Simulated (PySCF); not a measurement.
A calculated (r2SCAN, PySCF 2.14, cc-pVDZ-X2C, scalar relativity by spin-free X2C-1e) atom or ion has these occupied shells.

| shell | electrons | orbital energy (eV) | rms radius, mean of both spins (bohr) |
| --- | --- | --- | --- |
| 1s α | 1 | -106635.4 | 0.0161 |
| 1s β | 1 | -106635.4 | 0.0161 |
| 2s α | 1 | -19724.9 | 0.0650 |
| 2s β | 1 | -19724.9 | 0.0650 |
| 2p α | 3 | -16692.6 | 0.0608 |
| 2p β | 3 | -16692.6 | 0.0608 |
| 3s α | 1 | -4945.0 | 0.166 |
| 3s β | 1 | -4945.0 | 0.166 |
| 3p α | 3 | -4087.5 | 0.170 |
| 3p β | 3 | -4087.5 | 0.170 |
| 3d α | 5 | -3249.4 | 0.156 |
| 3d β | 5 | -3249.4 | 0.156 |
| 4s α | 1 | -1247.9 | 0.359 |
| 4s β | 1 | -1247.9 | 0.359 |
| 4p α | 3 | -964.32 | 0.385 |
| 4p β | 3 | -964.30 | 0.385 |
| 4d α | 5 | -648.91 | 0.405 |
| 4d β | 5 | -648.89 | 0.405 |
| 4f α | 7 | -317.30 | 0.411 |
| 4f β | 7 | -317.28 | 0.411 |
| 5s α | 1 | -279.86 | 0.759 |
| 5s β | 1 | -279.83 | 0.759 |
| 5p α | 3 | -193.80 | 0.852 |
| 5p β | 3 | -193.77 | 0.852 |
| 5d α | 5 | -95.687 | 1.03 |
| 5d β | 5 | -95.627 | 1.03 |
| 6s α | 1 | -55.363 | 1.70 |
| 6s β | 1 | -55.300 | 1.70 |
| 6p α | 3 | -34.637 | 2.05 |
| 6p β | 3 | -34.538 | 2.05 |
| 7s α | 1 | -14.969 | 4.01 |

Name the element and its charge.

Ac²⁺ (actinium, charge +2), in [Rn] 7s1, 2S determinant.
